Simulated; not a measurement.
Wavefunction ladder for CH9N3Sn, SMILES `[CH3][Sn]([NH2])([NH2])[NH2]`

Z-matrix (Å, degrees):
```
C
Sn 1 2.132
H 1 1.090 2 109.7
H 1 1.091 2 110.2 3 119.9
H 1 1.090 2 109.7 3 -120.2
N 2 2.018 1 120.6 3 58.2
N 2 2.029 1 107.7 3 172.9
N 2 2.029 1 107.7 3 -56.4
H 6 1.011 2 114.4 1 -63.0
H 6 1.011 2 114.4 1 63.1
H 7 1.011 2 115.2 1 51.3
H 7 1.012 2 113.7 1 176.6
H 8 1.011 2 115.2 1 -51.5
H 8 1.012 2 113.7 1 -176.9
```

Total charge 0; spin multiplicity 1. Correlated methods include outer-core shells of Sn, which these sets cover unevenly. Sn takes the def2 core potential. The geometry is a stationary point of PBE0-D4/def2-TZVP. It is one conformer, not always the lowest. Frozen core, restricted reference.

| basis | HF (Eh) | MP2 corr. | CCSD corr. | (T) | CCSD(T) total |
| --- | --- | --- | --- | --- | --- |
| def2-SVP | -419.64772 | -0.78547 | -0.83683 | ? | ? |
| def2-TZVPP | ? | -1.16786 | ? | ? | ? |
| def2-QZVPP | -419.93510 | -1.43920 | – | – | – |

(1) Fill in the withheld values. (An estimate is asked.)

Results:

(1) Computed: def2-SVP (T): -0.02334; def2-SVP CCSD(T) total: -420.50789; def2-TZVPP HF (Eh): -419.92221; def2-TZVPP CCSD corr.: -1.19375; def2-TZVPP (T): -0.04463; def2-TZVPP CCSD(T) total: -421.16059.

Wall times of runs on this molecule (14 atoms): PBE0-D4/def2-SVP single point, 1.4 s; CCSD(T)/def2-SVP single point, 12 s; PBE0-D4/def2-TZVP relaxation, 75 s; CCSD(T)/def2-TZVPP single point, 10 min. They ran on 4 threads of Intel Xeon Platinum 8488C. The hosts were shared, so the times are rough. The program was a development build.
